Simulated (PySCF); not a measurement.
## Correlation energy of B⁺ (boron, charge +1)

[He] 2p2, high-spin 3P determinant (an excited configuration). All numbers are calculated (PySCF 2.14, scalar relativity by spin-free X2C-1e, in ANO-RCC-VTZP (4s3p2d1f, 30 functions)). Frozen: nothing; 4 electrons correlated.

```
  level  correlation energy (mhartree)
   CCSD                         -36.64
    (T)                          -0.04
CCSD(T)                         -36.68
  CCSDT                         -36.69
```

Diagnostics: T1 = 0.00090, D1 = 0.0014, largest double amplitude 0.040.

Task: Is a single reference adequate?

Result: Yes: T1 lies below 0.03 and no double amplitude reaches 0.07.
